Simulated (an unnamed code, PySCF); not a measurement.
Al(Cl)3(HOMe) (CH4AlCl3O), SMILES CO.[Cl][Al]([Cl])[Cl] (of its parts, which are bonded in the computed structure), neutral, multiplicity 1. Atoms are numbered in the order given.

```xyz
10

Al     0.0670    -0.0994     0.2537
Cl    -0.0602     1.9446     0.8171
Cl     1.9582    -1.0341     0.5056
Cl    -1.6965    -1.2334     0.5270
C     -0.6952     0.8769    -2.4672
O      0.1736     0.0430    -1.6700
H     -0.4758     1.9376    -2.2829
H     -1.7170     0.6429    -2.1450
H     -0.5713     0.6159    -3.5262
H      1.0884     0.0134    -1.9940
```
Charge 0, spin multiplicity 1.

Geometry optimised at B3LYP-D3(BJ)/def2-SVP. The structure was generated by enumeration; whether it is a known compound was not checked.

Two levels are set side by side: PBE-D3(BJ)/def2-SVP (unnamed code) and B3LYP-D3(BJ)/def2-SVP (unnamed code). Each level has its own optimised geometry; the coordinates shown are those of the second. Frequencies come from the Hessian of PySCF at each geometry. Differences are taken from unrounded values.

```tsv
quantity	B3LYP-D3(BJ)	PBE-D3(BJ)	PBE-D3(BJ) minus B3LYP-D3(BJ)
mean bond length (Å)	1.556	1.565	0.009
bond Al1–Cl2 (Å)	2.124	2.130	0.006
bond Al1–Cl3 (Å)	2.125	2.138	0.014
bond Al1–Cl4 (Å)	2.114	2.117	0.003
bond Al1–O6 (Å)	1.932	1.952	0.020
bond C5–O6 (Å)	1.444	1.448	0.003
bond C5–H7 (Å)	1.099	1.107	0.009
bond C5–H8 (Å)	1.097	1.105	0.008
bond C5–H9 (Å)	1.098	1.106	0.008
bond O6–H10 (Å)	0.971	0.982	0.011
highest harmonic wavenumber (cm⁻¹)	3775	3628	-147
mean harmonic wavenumber (cm⁻¹)	1079	1051	-29
zero-point energy (kcal/mol)	37.03	36.04	-0.99
```

GGA bonds tend to be longer and softer than those of functionals with exact exchange. Differences between two approximate levels are no errors against the true value.
